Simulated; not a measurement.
All-electron atom: U33+ in [Kr] 4d10 4f13 (the NIST ground configuration). Method: scalar-relativistic Kohn-Sham, SCAN, spin-polarised, spherical densities, finite nucleus; open shells are filled with parallel spins first (spin-orbit coupling, left out, can overturn this in heavy ions); meta-GGA in the generalised Kohn-Sham scheme; Fermi nuclear charge, rms radius 5.8571 fm; computed with a radial shooting solver on a logarithmic mesh with Libxc functionals. Some entries of the table are withheld. Estimate them.

| orbital | occ. | eigenvalue (Ry) | r(max) (bohr) | <r^2> (bohr^2) |
|---|---|---|---|---|
| 1s down | 1 | -8606.332 | 0.008128 | 0.0002620 |
| 1s up | 1 | -8606.332 | 0.008128 | 0.0002620 |
| 2s up | 1 | -1673.393 | 0.04827 | 0.003907 |
| 2s down | 1 | -1673.386 | 0.04827 | 0.003907 |
| 2p up | 3 | -1403.737 | 0.04125 | 0.003492 |
| 2p down | 3 | -1403.731 | 0.04125 | 0.003492 |
| 3s up | 1 | -478.4613 | 0.1364 | 0.02493 |
| 3s down | 1 | -478.3784 | 0.1364 | 0.02492 |
| 3p up | 3 | -403.1778 | 0.1391 | 0.02670 |
| 3p down | 3 | -403.0820 | 0.1391 | 0.02669 |
| 3d up | 5 | -337.7517 | 0.1139 | 0.02223 |
| 3d down | 5 | -337.6672 | 0.1138 | 0.02222 |
| 4s up | 1 | -174.6151 | (1) | 0.1126 |
| 4s down | 1 | -174.4390 | (2) | 0.1127 |
| 4p up | 3 | -149.4944 | 0.3222 | 0.1294 |
| 4p down | 3 | -149.3286 | 0.3222 | 0.1295 |
| 4d up | 5 | (3) | 0.3236 | 0.1378 |
| 4d down | 5 | (4) | 0.3236 | 0.1379 |
| 4f up | 7 | -97.83938 | 0.2777 | 0.1288 |
| 4f down | 6 | -97.65620 | 0.2778 | 0.1290 |

Answer. 
(1) 4s up r(max) (bohr): 0.3026
(2) 4s down r(max) (bohr): 0.3027
(3) 4d up eigenvalue (Ry): -124.1949
(4) 4d down eigenvalue (Ry): -124.0301

The run behind this took 0.25 s of wall time on one thread (processor not recorded).
